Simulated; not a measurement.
**Nudged elastic band run: BrH$_{5}$OSi**

The input (input.yaml):

```yaml
crystal:
  periodic: [false, false, false]
  atoms:
    - { symbol: Si, position_ang: [-0.279052, 0.295769, -0.279402] }
    - { symbol: H, position_ang: [-0.408409, 0.311763, 1.198432] }
    - { symbol: H, position_ang: [1.141212, 0.397474, -0.656524] }
    - { symbol: O, position_ang: [-1.049002, 1.593363, -0.953354] }
    - { symbol: H, position_ang: [-1.98151, 1.699419, -0.856679] }
    - { symbol: H, position_ang: [-0.850712, -0.978202, -0.7755] }
    - { symbol: Br, position_ang: [1.796315, -2.804097, 1.691124] }
    - { symbol: H, position_ang: [1.657458, -2.04709, 2.870904] }
basis:
  gaussian: { orbitals: def2-SVP }
hamiltonian:
  xc: hf
neb:
  order_check: false
  images: 5
  f_tol: 0.03
  max_iterations: 60
  final_atoms:
    - { symbol: Si, position_ang: [0.14716306, -0.345695, -1.08305791] }
    - { symbol: H, position_ang: [0.23288741, 0.39133897, 2.95498366] }
    - { symbol: H, position_ang: [1.32361322, 0.37824789, -1.56904984] }
    - { symbol: O, position_ang: [-0.49710125, 0.5275373, 0.14298655] }
    - { symbol: H, position_ang: [-1.254766, 0.22357887, 0.61841159] }
    - { symbol: H, position_ang: [-0.8338865, -0.59971902, -2.14988717] }
    - { symbol: Br, position_ang: [0.80739422, -2.35673081, -0.35183496] }
    - { symbol: H, position_ang: [0.10099584, 0.2498408, 3.67644909] }
  initial_path:
    images:
      - { positions_ang: [[-0.279052, 0.295769, -0.279402], [-0.408409, 0.311763, 1.198432], [1.141212, 0.397474, -0.656524], [-1.049002, 1.593363, -0.953354], [-1.98151, 1.699419, -0.856679], [-0.850712, -0.978202, -0.7755], [1.796315, -2.804097, 1.691124], [1.657458, -2.04709, 2.870904]] }
      - { positions_ang: [[-0.1863335, 0.19885759, -0.18509343], [-0.26799818, 0.19863554, 1.40334704], [1.21819145, 0.26671182, -0.60207482], [-0.96187711, 1.52581882, -0.81057424], [-1.9038542, 1.52293957, -0.81917114], [-0.80043142, -1.04315848, -0.68324279], [1.64895691, -2.56491906, 1.38697121], [1.27964603, -1.6364868, 2.54883918]] }
      - { positions_ang: [[-0.09361499, 0.10194617, -0.09078487], [-0.12758735, 0.08550807, 1.60826207], [1.2951709, 0.13594964, -0.54762565], [-0.87475222, 1.45827464, -0.66779448], [-1.8261984, 1.34646015, -0.78166327], [-0.75015083, -1.10811496, -0.59098558], [1.50159883, -2.32574111, 1.08281841], [0.90183406, -1.2258836, 2.22677436]] }
      - { positions_ang: [[-0.00089649, 0.00503476, 0.0035237], [0.01282347, -0.02761939, 1.81317711], [1.37215034, 0.00518747, -0.49317647], [-0.78762733, 1.39073046, -0.52501473], [-1.7485426, 1.16998072, -0.74415541], [-0.69987025, -1.17307144, -0.49872837], [1.35424074, -2.08656317, 0.77866562], [0.5240221, -0.8152804, 1.90470954]] }
      - { positions_ang: [[0.0484567, -0.11187516, -0.35867017], [0.08617812, 0.11203339, 2.1937793], [1.3559713, 0.12954094, -0.85180093], [-0.6907853, 1.10299941, -0.30234764], [-1.5839504, 0.85451343, -0.28996641], [-0.74454233, -0.98195397, -1.04911464], [1.17195857, -2.17661905, 0.40183209], [0.38301335, -0.46024, 2.49528939]] }
      - { positions_ang: [[0.09780988, -0.22878508, -0.72086404], [0.15953277, 0.25168618, 2.57438148], [1.33979226, 0.25389441, -1.21042538], [-0.59394328, 0.81526836, -0.07968055], [-1.4193582, 0.53904615, 0.16422259], [-0.78921441, -0.7908365, -1.59950091], [0.98967639, -2.26667493, 0.02499856], [0.24200459, -0.1051996, 3.08586924]] }
      - { positions_ang: [[0.14716306, -0.345695, -1.08305791], [0.23288741, 0.39133897, 2.95498366], [1.32361322, 0.37824789, -1.56904984], [-0.49710125, 0.5275373, 0.14298655], [-1.254766, 0.22357887, 0.61841159], [-0.8338865, -0.59971902, -2.14988717], [0.80739422, -2.35673081, -0.35183496], [0.10099584, 0.2498408, 3.67644909]] }
```

Launched with:

```bash
$ dft run input.yaml --threads 1 --pin off --max-ram 2048MiB --backend cpu --events-out ev --progress --plain --runs-dir out
```

Output, in part (warnings, iteration lines, the closing report on the highest movable image, with atoms numbered from 0):

```
NEB end point (image 0): max|allowed force component| = 2.010e-2 eV/Å (the criterion of neb.relax_end_points is 1.000e-2)
NEB end point (image 6): max|allowed force component| = 1.243e-2 eV/Å (the criterion of neb.relax_end_points is 1.000e-2)
NEB iter   1: max|band force component| = 1.225e1 eV/Å  barrier→ = 3.3973 eV  barrier← = 4.0311 eV  Δτ_max = 0.2000 Å  (230 SCF iters)
NEB iter   2: max|band force component| = 5.891e0 eV/Å  barrier→ = 2.5153 eV  barrier← = 3.1492 eV  Δτ_max = 0.2000 Å  (169 SCF iters)
NEB iter   3: max|band force component| = 5.440e0 eV/Å  barrier→ = 2.0661 eV  barrier← = 2.6999 eV  Δτ_max = 0.2000 Å  (159 SCF iters)
NEB iter   4: max|band force component| = 2.286e0 eV/Å  barrier→ = 1.5532 eV  barrier← = 2.1871 eV  Δτ_max = 0.1938 Å  (158 SCF iters)
NEB iter   5: max|band force component| = 2.196e0 eV/Å  barrier→ = 1.2916 eV  barrier← = 1.9254 eV  Δτ_max = 0.1963 Å  (156 SCF iters)
NEB iter   6: max|band force component| = 1.515e0 eV/Å  barrier→ = 1.1723 eV  barrier← = 1.8061 eV  Δτ_max = 0.1460 Å  (159 SCF iters)
NEB iter   7: max|band force component| = 5.263e-1 eV/Å  barrier→ = 1.2560 eV  barrier← = 1.8898 eV  Δτ_max = 0.0820 Å  (159 SCF iters)
NEB iter   8: max|band force component| = 8.208e-1 eV/Å  barrier→ = 1.2993 eV  barrier← = 1.9332 eV  Δτ_max = 0.0413 Å  (157 SCF iters)
NEB iter   9: max|band force component| = 1.018e0 eV/Å  barrier→ = 1.2611 eV  barrier← = 1.8949 eV  CI = image 3  Δτ_max = 0.0835 Å  (159 SCF iters)
NEB iter  10: max|band force component| = 8.442e-1 eV/Å  barrier→ = 1.3869 eV  barrier← = 2.0207 eV  CI = image 3  Δτ_max = 0.1677 Å  (159 SCF iters)
NEB iter  11: max|band force component| = 9.063e-1 eV/Å  barrier→ = 1.6408 eV  barrier← = 2.2747 eV  CI = image 3  Δτ_max = 0.1662 Å  (158 SCF iters)
NEB iter  12: max|band force component| = 9.210e-1 eV/Å  barrier→ = 1.9782 eV  barrier← = 2.6121 eV  CI = image 3  Δτ_max = 0.0847 Å  (155 SCF iters)
NEB iter  13: max|band force component| = 1.216e0 eV/Å  barrier→ = 1.9936 eV  barrier← = 2.6275 eV  CI = image 3  Δτ_max = 0.0842 Å  (148 SCF iters)
NEB iter  14: max|band force component| = 1.036e0 eV/Å  barrier→ = 2.1004 eV  barrier← = 2.7342 eV  CI = image 3  Δτ_max = 0.0846 Å  (157 SCF iters)
NEB iter  15: max|band force component| = 7.743e-1 eV/Å  barrier→ = 2.0581 eV  barrier← = 2.6920 eV  CI = image 3  Δτ_max = 0.1645 Å  (161 SCF iters)
NEB iter  16: max|band force component| = 5.998e-1 eV/Å  barrier→ = 2.0172 eV  barrier← = 2.6511 eV  CI = image 3  Δτ_max = 0.1696 Å  (159 SCF iters)
NEB iter  17: max|band force component| = 9.836e-1 eV/Å  barrier→ = 2.0012 eV  barrier← = 2.6350 eV  CI = image 3  Δτ_max = 0.0825 Å  (156 SCF iters)
NEB iter  18: max|band force component| = 3.757e-1 eV/Å  barrier→ = 1.9916 eV  barrier← = 2.6255 eV  CI = image 3  Δτ_max = 0.1329 Å  (151 SCF iters)
NEB iter  19: max|band force component| = 1.920e-1 eV/Å  barrier→ = 1.9875 eV  barrier← = 2.6214 eV  CI = image 3  Δτ_max = 0.0552 Å  (159 SCF iters)
NEB iter  20: max|band force component| = 1.815e-1 eV/Å  barrier→ = 1.9855 eV  barrier← = 2.6194 eV  CI = image 3  Δτ_max = 0.1665 Å  (160 SCF iters)
NEB iter  21: max|band force component| = 2.165e-1 eV/Å  barrier→ = 1.9840 eV  barrier← = 2.6178 eV  CI = image 3  Δτ_max = 0.0826 Å  (157 SCF iters)
NEB iter  22: max|band force component| = 1.708e-1 eV/Å  barrier→ = 1.9830 eV  barrier← = 2.6169 eV  CI = image 3  Δτ_max = 0.0833 Å  (146 SCF iters)
NEB iter  23: max|band force component| = 3.794e-1 eV/Å  barrier→ = 1.9824 eV  barrier← = 2.6162 eV  CI = image 3  Δτ_max = 0.0414 Å  (144 SCF iters)
NEB iter  24: max|band force component| = 8.028e-2 eV/Å  barrier→ = 1.9825 eV  barrier← = 2.6163 eV  CI = image 3  Δτ_max = 0.0268 Å  (137 SCF iters)
NEB iter  25: max|band force component| = 4.639e-2 eV/Å  barrier→ = 1.9824 eV  barrier← = 2.6163 eV  CI = image 3  Δτ_max = 0.0288 Å  (128 SCF iters)
NEB iter  26: max|band force component| = 4.669e-2 eV/Å  barrier→ = 1.9823 eV  barrier← = 2.6162 eV  CI = image 3  Δτ_max = 0.0144 Å  (136 SCF iters)
NEB iter  27: max|band force component| = 5.802e-2 eV/Å  barrier→ = 1.9823 eV  barrier← = 2.6162 eV  CI = image 3  Δτ_max = 0.0072 Å  (115 SCF iters)
NEB iter  28: max|band force component| = 5.394e-2 eV/Å  barrier→ = 1.9823 eV  barrier← = 2.6162 eV  CI = image 3  Δτ_max = 0.0072 Å  (111 SCF iters)
NEB iter  29: max|band force component| = 3.030e-2 eV/Å  barrier→ = 1.9823 eV  barrier← = 2.6161 eV  CI = image 3  Δτ_max = 0.0072 Å  (111 SCF iters)
NEB iter  30: max|band force component| = 2.434e-2 eV/Å  barrier→ = 1.9823 eV  barrier← = 2.6161 eV  CI = image 3  Δτ_max = 0.0000 Å  (278 SCF iters)
Total energy: -79963.80401950 eV, -2938.6155963036 hartree
Atom 0 at     0.093711    -0.124546    -0.167744 Å, force     0.000028    -0.000344     0.000711 eV/Å
Atom 1 at    -0.113719     0.020312     1.552256 Å, force     0.000140     0.001041    -0.000843 eV/Å
Atom 2 at     1.451149     0.227850    -0.527256 Å, force     0.000290     0.000015    -0.000057 eV/Å
Atom 3 at    -0.765606     1.265354    -0.313440 Å, force     0.001093     0.000793     0.000448 eV/Å
Atom 4 at    -1.710541     1.279030    -0.324452 Å, force    -0.001496    -0.000563    -0.000320 eV/Å
Atom 5 at    -0.720260    -1.228519    -0.651387 Å, force    -0.000225     0.000069    -0.000223 eV/Å
Atom 6 at     1.440712    -2.292743     1.104154 Å, force    -0.000094     0.000024     0.000097 eV/Å
Atom 7 at     0.350853    -0.678339     1.566870 Å, force     0.000263    -0.001034     0.000188 eV/Å
Dipole moment:    -0.897988     0.842949    -0.322992 e Å
```

The forces met the threshold. Neighbouring images differ by up to 1.6 eV, so the band resolves the path poorly. A vibrational analysis at the climbing image gives one clearly imaginary mode, 608i cm⁻¹: a first-order saddle point. The orbitals stay closed-shell, which can raise the energy where a bond breaks towards radicals; this wasn't checked here.

Final band (atoms are numbered from 1 in the order of the input):

```json
{"image": "0", "path coordinate (Å)": "0.00", "energy (kJ/mol)": "0.0", "Si1–H2 (Å)": "1.48", "Br7–H8 (Å)": "1.41", "Si1–Br7 (Å)": "4.22"}
{"image": "1", "path coordinate (Å)": "1.00", "energy (kJ/mol)": "2.3", "Si1–H2 (Å)": "1.49", "Br7–H8 (Å)": "1.41", "Si1–Br7 (Å)": "4.00"}
{"image": "2", "path coordinate (Å)": "2.01", "energy (kJ/mol)": "32.4", "Si1–H2 (Å)": "1.49", "Br7–H8 (Å)": "1.42", "Si1–Br7 (Å)": "3.37"}
{"image": "3", "path coordinate (Å)": "3.01", "energy (kJ/mol)": "191.3", "Si1–H2 (Å)": "1.74", "Br7–H8 (Å)": "2.00", "Si1–Br7 (Å)": "2.85"}
{"image": "4", "path coordinate (Å)": "4.47", "energy (kJ/mol)": "32.3", "Si1–H2 (Å)": "2.68", "Br7–H8 (Å)": "2.45", "Si1–Br7 (Å)": "2.32"}
{"image": "5", "path coordinate (Å)": "5.92", "energy (kJ/mol)": "-54.3", "Si1–H2 (Å)": "3.58", "Br7–H8 (Å)": "3.24", "Si1–Br7 (Å)": "2.24"}
{"image": "6", "path coordinate (Å)": "7.38", "energy (kJ/mol)": "-61.2", "Si1–H2 (Å)": "4.11", "Br7–H8 (Å)": "4.85", "Si1–Br7 (Å)": "2.24"}
```

The run took 3.9 min on 1 thread of Arm Neoverse V2 (shared host), peak memory 0.17 GiB.
